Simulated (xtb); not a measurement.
xtb input (GFN1-xTB):

```bash
xtb mol.xyz --gfn 1 --sp --chrg 0 --uhf 0
```
mol.xyz:
```
2

Al    -0.00000000    -0.00000000    -1.22411171
Cl     0.00000000     0.00000000     0.93608542
```

Output:

```
-----------------------------------------------------------
     |                   =====================                   |
     |                           x T B                           |
     |                   =====================                   |
     |                         S. Grimme                         |
     |          Mulliken Center for Theoretical Chemistry        |
     |                    University of Bonn                     |
      -----------------------------------------------------------

   xtb is free software: you can redistribute it and/or modify it under
   the terms of the GNU Lesser General Public License as published by
   the Free Software Foundation, either version 3 of the License, or
   (at your option) any later version.

   xtb is distributed in the hope that it will be useful,
   but WITHOUT ANY WARRANTY; without even the implied warranty of
   MERCHANTABILITY or FITNESS FOR A PARTICULAR PURPOSE.  See the
   GNU Lesser General Public License for more details.

   Cite this work as:
   * C. Bannwarth, E. Caldeweyher, S. Ehlert, A. Hansen, P. Pracht,
     J. Seibert, S. Spicher, S. Grimme, WIREs Comput. Mol. Sci., 2020, 11,
     e01493. DOI: 10.1002/wcms.1493

   for GFN2-xTB:
   * C. Bannwarth, S. Ehlert and S. Grimme., J. Chem. Theory Comput., 2019,
     15, 1652-1671. DOI: 10.1021/acs.jctc.8b01176
   for GFN1-xTB:
   * S. Grimme, C. Bannwarth, P. Shushkov, J. Chem. Theory Comput., 2017,
     13, 1989-2009. DOI: 10.1021/acs.jctc.7b00118
   for GFN0-xTB:
   * P. Pracht, E. Caldeweyher, S. Ehlert, S. Grimme, ChemRxiv, 2019, preprint.
     DOI: 10.26434/chemrxiv.8326202.v1
   for GFN-FF:
   * S. Spicher and S. Grimme, Angew. Chem. Int. Ed., 2020, 59, 15665-15673.
     DOI: 10.1002/anie.202004239

   for ALPB and GBSA implicit solvation:
   * S. Ehlert, M. Stahn, S. Spicher, S. Grimme, J. Chem. Theory Comput.,
     2021, 17, 4250-4261. DOI: 10.1021/acs.jctc.1c00471

   for ddCOSMO and CPCM-X implicit solvation:
   * M. Stahn, S. Ehlert, S. Grimme, J. Phys. Chem. A,
     2023, XX, XXXX-XXXX. DOI: 10.1021/acs.jpca.3c04382

   for DFT-D4:
   * E. Caldeweyher, C. Bannwarth and S. Grimme, J. Chem. Phys., 2017,
     147, 034112. DOI: 10.1063/1.4993215
   * E. Caldeweyher, S. Ehlert, A. Hansen, H. Neugebauer, S. Spicher,
     C. Bannwarth and S. Grimme, J. Chem. Phys., 2019, 150, 154122.
     DOI: 10.1063/1.5090222
   * E. Caldeweyher, J.-M. Mewes, S. Ehlert and S. Grimme, Phys. Chem. Chem. Phys.
     2020, 22, 8499-8512. DOI: 10.1039/D0CP00502A

   for sTDA-xTB:
   * S. Grimme and C. Bannwarth, J. Chem. Phys., 2016, 145, 054103.
     DOI: 10.1063/1.4959605

   in the mass-spec context:
   * V. Asgeirsson, C. Bauer and S. Grimme, Chem. Sci., 2017, 8, 4879.
     DOI: 10.1039/c7sc00601b
   * J. Koopman and S. Grimme, ACS Omega 2019, 4, 12, 15120-15133.
     DOI: 10.1021/acsomega.9b02011

   for metadynamics refer to:
   * S. Grimme, J. Chem. Theory Comput., 2019, 155, 2847-2862
     DOI: 10.1021/acs.jctc.9b00143

   for SPH calculations refer to:
   * S. Spicher and S. Grimme, J. Chem. Theory Comput., 2021, 17, 1701-1714
     DOI: 10.1021/acs.jctc.0c01306

   for ONIOM refer to:
   * C. Plett, A. Katbashev, S. Ehlert, S. Grimme, M. Bursch,
     Phys. Chem. Chem. Phys., 2023, 25, 17860-17868. DOI: 10.1039/D3CP02178E

   for DIPRO refer to:
   * J. Kohn, N. Gildemeister, S. Grimme, D. Fazzi, A. Hansen,
     J. Chem. Phys., 2023, just accepted.

   for PTB refer to:
   * S. Grimme, M. Mueller, A. Hansen, J. Chem. Phys., 2023, 158, 124111.
     DOI: 10.1063/5.0137838

   with help from (in alphabetical order)
   P. Atkinson, C. Bannwarth, F. Bohle, G. Brandenburg, E. Caldeweyher
   M. Checinski, S. Dohm, S. Ehlert, S. Ehrlich, I. Gerasimov, C. Hölzer
   A. Katbashev, J. Kohn, J. Koopman, C. Lavigne, S. Lehtola, F. März, M. Müller,
   F. Musil, H. Neugebauer, J. Pisarek, C. Plett, P. Pracht, F. Pultar,
   J. Seibert, P. Shushkov, S. Spicher, M. Stahn, M. Steiner, T. Strunk,
   J. Stückrath, T. Rose, and J. Unsleber

   ID    Z sym.   atoms
    1   13 Al     1
    2   17 Cl     2

           -------------------------------------------------
          |                Calculation Setup                |
           -------------------------------------------------

           -------------------------------------------------
          |                 G F N 1 - x T B                 |
           -------------------------------------------------

        Reference                      10.1021/acs.jctc.7b00118
      * Hamiltonian:
        H0-scaling (s, p, d)           1.850000    2.250000    2.000000
        zeta-weighting                 0.000000
      * Dispersion:
        s8                             2.400000
        a1                             0.630000
        a2                             5.000000
        s9                             0.000000
      * Repulsion:
        kExp                           1.500000
        rExp                           1.000000
      * Coulomb:
        alpha                          2.000000
        third order                    atomic
        anisotropic                    false
      * Halogen bond correction:
        rad-scale                      1.300000
        damping                        0.440000

          ...................................................
          :                      SETUP                      :
          :.................................................:
          :  # basis functions                  20          :
          :  # atomic orbitals                  18          :
          :  # shells                            6          :
          :  # electrons                        10          :
          :  # halogen bonds                     0          :
          :  max. iterations                   250          :
          :  Hamiltonian                  GFN1-xTB          :
          :  restarted?                      false          :
          :  GBSA solvation                  false          :
          :  PC potential                    false          :
          :  electronic temp.          300.0000000     K    :
          :  accuracy                    1.0000000          :
          :  -> integral cutoff          0.2500000E+02      :
          :  -> integral neglect         0.1000000E-07      :
          :  -> SCF convergence          0.1000000E-05 Eh   :
          :  -> wf. convergence          0.2000000E-04 e    :
          :  Broyden damping             0.4000000          :
          :  net charge                          0          :
          :  unpaired electrons                  0          :
          ...................................................

 iter      E             dE          RMSdq      gap      omega  full diag
   1     -5.6296919 -0.562969E+01  0.434E+00    7.81       0.0  T
   2     -5.6297360 -0.441110E-04  0.262E+00    7.82       1.0  T
   3     -5.6297442 -0.818168E-05  0.412E-02    7.83       1.7  T
   4     -5.6297460 -0.180843E-05  0.725E-03    7.82       9.7  T
   5     -5.6297460 -0.115901E-07  0.395E-03    7.82      17.9  T
   6     -5.6297460 -0.288597E-09  0.309E-06    7.82   22920.7  T
   7     -5.6297460 -0.115463E-13  0.874E-08    7.82  100000.0  T

   *** convergence criteria satisfied after 7 iterations ***

         #    Occupation            Energy/Eh            Energy/eV
      -------------------------------------------------------------
         1        2.0000           -0.8991119             -24.4661
         2        2.0000           -0.5268642             -14.3367
         3        2.0000           -0.4744881             -12.9115
         4        2.0000           -0.4744881             -12.9115
         5        2.0000           -0.4337252             -11.8023 (HOMO)
         6                         -0.1464291              -3.9845 (LUMO)
         7                         -0.1464291              -3.9845
         8                         -0.0938787              -2.5546
         9                         -0.0938787              -2.5546
        10                         -0.0671743              -1.8279
       ...                                ...                  ...
        18                          0.3984744              10.8430
      -------------------------------------------------------------
                  HL-Gap            0.2872961 Eh            7.8177 eV
             Fermi-level           -0.2900771 Eh           -7.8934 eV

 SCC (total)                   0 d,  0 h,  0 min,  0.004 sec
 SCC setup                      ...        0 min,  0.000 sec (  3.297%)
 Dispersion                     ...        0 min,  0.000 sec (  1.585%)
 classical contributions        ...        0 min,  0.000 sec (  1.807%)
 integral evaluation            ...        0 min,  0.001 sec ( 26.079%)
 iterations                     ...        0 min,  0.002 sec ( 37.810%)
 molecular gradient             ...        0 min,  0.001 sec ( 22.798%)
 printout                       ...        0 min,  0.000 sec (  6.172%)

         :::::::::::::::::::::::::::::::::::::::::::::::::::::
         ::                     SUMMARY                     ::
         :::::::::::::::::::::::::::::::::::::::::::::::::::::
         :: total energy              -5.624697893836 Eh    ::
         :: gradient norm              0.013202762869 Eh/a0 ::
         :: HOMO-LUMO gap              7.817725277531 eV    ::
         ::.................................................::
         :: SCC energy                -5.629745991359 Eh    ::
         :: -> electrostatic           0.005286867974 Eh    ::
         :: repulsion energy           0.005492168398 Eh    ::
         :: dispersion energy         -0.000444070876 Eh    ::
         :: halogen bond corr.         0.000000000000 Eh    ::
         :: add. restraining           0.000000000000 Eh    ::
         :: total charge               0.000000000000 e     ::
         :::::::::::::::::::::::::::::::::::::::::::::::::::::

           -------------------------------------------------
          |                Property Printout                |
           -------------------------------------------------

    * Orbital Energies and Occupations

         #    Occupation            Energy/Eh            Energy/eV
      -------------------------------------------------------------
         1        2.0000           -0.8991119             -24.4661
         2        2.0000           -0.5268642             -14.3367
         3        2.0000           -0.4744881             -12.9115
         4        2.0000           -0.4744881             -12.9115
         5        2.0000           -0.4337252             -11.8023 (HOMO)
         6                         -0.1464291              -3.9845 (LUMO)
         7                         -0.1464291              -3.9845
         8                         -0.0938787              -2.5546
         9                         -0.0938787              -2.5546
        10                         -0.0671743              -1.8279
        11                         -0.0329384              -0.8963
        12                         -0.0329384              -0.8963
        13                         -0.0204094              -0.5554
        14                         -0.0204094              -0.5554
        15                         -0.0062889              -0.1711
        16                          0.0270958               0.7373
       ...                                ...                  ...
        18                          0.3984744              10.8430
      -------------------------------------------------------------
                  HL-Gap            0.2872961 Eh            7.8177 eV
             Fermi-level           -0.2900771 Eh           -7.8934 eV

  Mulliken/CM5 charges         n(s)   n(p)   n(d)
     1Al    0.28992  0.25557   1.955  0.496  0.259
     2Cl   -0.28992 -0.25557   1.858  5.434 -0.002
Note: The following floating-point exceptions are signalling: IEEE_DENORMAL
normal termination of xtb

Wiberg/Mayer (AO) data.
largest (>0.10) Wiberg bond orders for each atom

 ---------------------------------------------------------------------------
     #   Z sym  total        # sym  WBO       # sym  WBO       # sym  WBO
 ---------------------------------------------------------------------------
     1  13 Al   1.254 --     2 Cl   1.254
     2  17 Cl   1.254 --     1 Al   1.254
 ---------------------------------------------------------------------------

Topologies differ in total number of bonds
Writing topology from bond orders to xtbtopo.mol

 dipole moment from electron density (au)
     X       Y       Z
  -0.0000   0.0000  -1.9043  total (Debye):    4.840

           -------------------------------------------------
          | TOTAL ENERGY               -5.624697893836 Eh   |
          | GRADIENT NORM               0.013202762869 Eh/α |
          | HOMO-LUMO GAP               7.817725277531 eV   |
           -------------------------------------------------

------------------------------------------------------------------------
------------------------------------------------------------------------
 total:
 SCF:
```
